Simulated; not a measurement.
Reactions of CH₆N₂O₂Si, SMILES `N=C(O)[SiH](N)O`.

Isolated molecules relaxed with PBE0-D4/def2-TZVP; ΔE leaves out vibrations. CCSD(T)/CBS is the MP2 limit (def2-TZVPP, def2-QZVPP) plus CCSD(T) − MP2 in def2-TZVPP, frozen cores. This one scheme is used for every species. For Br outer-core shells are correlated without core-valence functions, which leaves a few kJ/mol of doubt a bond. Scalar relativity is left out up to krypton. One conformer a species, not always the lowest.

(1) Order these by ΔE at CCSD(T)/CBS, lowest first. (An estimate is asked.)
A. `N=C(O)[SiH](N)O` + `NBCBr` → `N[SiH](O)CBr` + `N=C(O)BN`
B. `N=C(O)[SiH](N)O` + `CC(F)[SiH2]N` → `N[SiH2][SiH](N)O` + `CC(F)C(=N)O`
C. `N=C(O)[SiH](N)O` + `N[SiH2]N` → `N[SiH2]N[SiH](N)O` + `N=CO`
D. `N=C(O)[SiH](N)O` + HCl → `N[SiH](O)Cl` + `N=CO`
E. `N=C(O)[SiH](N)O` + H₂S → `N[SiH](O)S` + `N=CO`

Largest T1 diagnostic: 0.014, for `N=C(O)BN`.

Answers

(1) D (-112.6 kJ/mol), C (-90.1 kJ/mol), E (-65.4 kJ/mol), A (-2.6 kJ/mol), B (+23.3 kJ/mol).

Wall times of runs on species here: CCSD(T)/def2-TZVPP single point (14 runs), 0.25 s to 5.3 min each. They ran on 2 to 4 threads of various AMD EPYC and Arm Neoverse processors (where recorded), plus one NVIDIA H100 GPU for 3 of the runs. Some shared hosts and GPUs; development build.
